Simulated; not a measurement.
Reactions of `C[SiH2][AsH]O`.

Program: an electronic-structure code. Geometries: PBE0-D4/def2-TZVP. ΔE: electronic, gas phase. CBS: MP2 limit from def2 TZ/QZ plus the TZ coupled-cluster correction, frozen cores. This one scheme is used for every species. DFT in def2-TZVPP. B3LYP here is the variant with VWN-RPA as its local correlation; programs differ in this. Elements past krypton have def2 core potentials. For As, Ga, Sn outer-core shells are correlated without core-valence functions, which leaves a few kJ/mol of doubt a bond. Scalar relativity is left out up to krypton. Each species was taken in one conformer, which may not be the lowest.

```csv
reaction,CCSD(T)/CBS(def2) (kcal/mol)
`C[SiH2][AsH]O` + `CCS` → `CCS[SiH2]C` + `O[AsH2]`,-7.8
`C[SiH2][AsH]O` + `N[SiH2]F` → `C[SiH2]N[SiH2]F` + `O[AsH2]`,-7.5
`C[SiH2][AsH]O` + `S[SiH2][GaH2]` → `C[SiH2]S[SiH2][GaH2]` + `O[AsH2]`,-11.3
`C[SiH2][AsH]O` + `C=C(O)F` → `C=C(F)O[SiH2]C` + `O[AsH2]`,?
`C[SiH2][AsH]O` + `[SH][SnH3]` → `C[S][SnH3]` + `O[AsH][SiH3]`,14.7
`C[SiH2][AsH]O` + `C=C(O)O` → `C=C(O)OC` + `O[AsH][SiH3]`,?
`C[SiH2][AsH]O` + `N[SiH3]` → `C[SiH2]N[SiH3]` + `O[AsH2]`,-8.0
`C[SiH2][AsH]O` + `[NH2][ZnH]` → `C[SiH2][NH][ZnH]` + `O[AsH2]`,-9.7
```

Q: Fill in the missing values. (Best estimate.)

A: the program gave: `C[SiH2][AsH]O` + `C=C(O)F` → `C=C(F)O[SiH2]C` + `O[AsH2]`: -16.2 kcal/mol; `C[SiH2][AsH]O` + `C=C(O)O` → `C=C(O)OC` + `O[AsH][SiH3]`: +20.2 kcal/mol.

Largest T1 diagnostic: 0.016, for `[NH2][ZnH]`.

Wall-clock times of runs on species here: PBE0-D4/def2-TZVP vibrational analysis (14 runs), 15 s to 2.9 min each. They ran on 2 to 4 threads of various AMD EPYC, Arm Neoverse and Intel Xeon processors (where recorded), plus one NVIDIA H100 GPU for one of the runs. Some shared hosts and GPUs; development build.
